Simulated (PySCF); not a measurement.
Ra(SH)2: from a saddle point downhill

PySCF 2.14.0, RKS PBE, Ra CRENBL with ECP78, S def2-SVP, H def2-SVP; non-relativistic Hamiltonian with scalar-relativistic core potentials where named; density fitting; no spin-orbit coupling. Relaxed within the symmetry of its start, the geometry (C2h) is

```xyz
5

Ra    0.0000    0.0000    0.0000
S     0.0000   -0.0148    3.0301
H     0.0000    1.3038    3.3734
S     0.0000    0.0148   -3.0301
H     0.0000   -1.3038   -3.3734
```

and its lowest harmonic modes are -142, -102, -51, 91, 179, 223 cm⁻¹ (negative: unstable). It was moved along the lowest mode and relaxed again, within the group C2 that the move left.

Q: Where does it end, and how much lower?

A: In C2, nearly C2v, 0.431 eV lower, after 46 steps:
```xyz
5

Ra   -1.7225    0.0000    0.0000
S    -0.0587    0.3722    2.3975
H     1.1652    0.1985    1.8212
S    -0.0587   -0.3722   -2.3975
H     1.1652   -0.1985   -1.8212
```

Q: How do the contacts change?

A: 
```tsv
contact	saddle (Å)	end (Å)
Ra1–S2 (SH)	3.030	2.942
Ra1–S4 (SH)	3.030	2.942
```


Q: Is the end a minimum?

A: Yes; lowest modes 54, 124, 155, 238, 244, 270 cm⁻¹.

State: singlet.

Cost: 4 timed runs behind this (inputs of 5 atoms) took 11 s to 1.7 min of wall time each, on 2 threads of Intel Xeon 6975P-C (Granite Rapids). The hosts were shared with other jobs.
